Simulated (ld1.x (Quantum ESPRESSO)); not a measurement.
**astatine (At) PAW: all-electron and pseudo phase curves**

astatine, PAW, made with ld1.x (Quantum ESPRESSO) 7.5 (LDA (PZ), scalar-relativistic). Core [Xe] 4f14 5d10, reference 6s2 6p5. Waves: 6s (bound): rcut 1.60, rcutus 1.85 bohr; 6s channel at 1.75 Ry: rcut 1.60, rcutus 1.85 bohr; 6p (bound): rcut 1.85, rcutus 2.10 bohr; 6p channel at -0.15 Ry: rcut 1.85, rcutus 2.10 bohr. Local part: all-electron potential smoothed inside 2.00 bohr (lloc = -1). Core correction: a·sin(br)/r model core, default radius (ld1.x builds one for every PAW set, though the input has nlcc=.false.). Augmentation charge: PSQ, inside the norm-conserving radii.

The phase is arctan(r·u′/u) with u = r·R(r), unwrapped; energies in Ry, scanned from -3 to 5 Ry. A pole is an energy at which the radial function vanishes at the test radius. The pseudo phase is shifted by a multiple of π to meet the all-electron one at the reference energy, and phase errors are pseudo minus all-electron; the curves can meet again beyond the range given. Levels narrower than the energy grid can be missing from the lists of poles. n/a: not evaluated, since a narrow level or a reset projector energy made the automatic matching unsafe.

```
channel  radius (bohr)  reference energy (Ry)  poles, all-electron  poles, pseudo  unbroken range about the reference energy with phases within 0.05 rad  phase error 1 Ry above the reference energy (rad)
      s           2.31                  -1.45                 0.19           0.19                                                                    n/a                                                n/a
      p           2.31                  -0.50                 2.45     2.38, 4.83                                                              below 3.7                                             -0.000
```

Note: ghost state, extra bound levels that the all-electron valence spectrum of the same l lacks: d at -6.9 eV. A true bound ghost makes a file unfit for plane-wave use.

Phases in the s channel:

| E (Ry) | all-electron | pseudo |
| --- | --- | --- |
| -3.00 | 1.078 | 1.078 |
| -2.76 | 0.990 | 0.989 |
| -2.52 | 0.851 | 0.851 |
| -2.28 | 0.615 | 0.614 |
| -2.04 | 0.198 | 0.198 |
| -1.80 | -0.379 | -0.380 |
| -1.56 | -0.847 | -0.847 |
| -1.32 | -1.119 | -1.118 |
| -1.08 | -1.276 | -1.276 |
| -0.84 | -1.375 | -1.375 |
| -0.60 | -1.443 | -1.443 |
| -0.36 | -1.493 | -1.493 |
| -0.12 | -1.531 | -1.531 |
| 0.12 | -1.563 | -1.563 |
| 0.36 | -1.589 | -1.589 |
| 0.60 | -1.613 | -1.613 |
| 0.84 | -1.633 | -1.633 |
| 1.08 | -1.653 | -1.653 |
| 1.32 | -1.672 | -1.672 |
| 1.56 | -1.690 | -1.690 |
| 1.80 | -1.708 | -1.708 |
| 2.04 | -1.727 | -1.727 |
| 2.28 | -1.747 | -1.747 |
| 2.52 | -1.768 | -1.769 |
| 2.76 | -1.792 | -1.792 |
| 3.00 | -1.819 | -1.820 |
| 3.24 | -1.850 | -1.852 |
| 3.48 | -1.887 | -1.892 |
| 3.72 | -1.931 | -1.980 |
| 3.96 | -1.988 | -5.113 |
| 4.20 | -2.062 | -5.193 |
| 4.44 | -2.164 | -5.295 |
| 4.68 | -2.308 | -5.438 |
| 4.92 | -2.519 | -5.648 |

The calculation behind this took 2 s of wall time on one thread (processor not recorded).
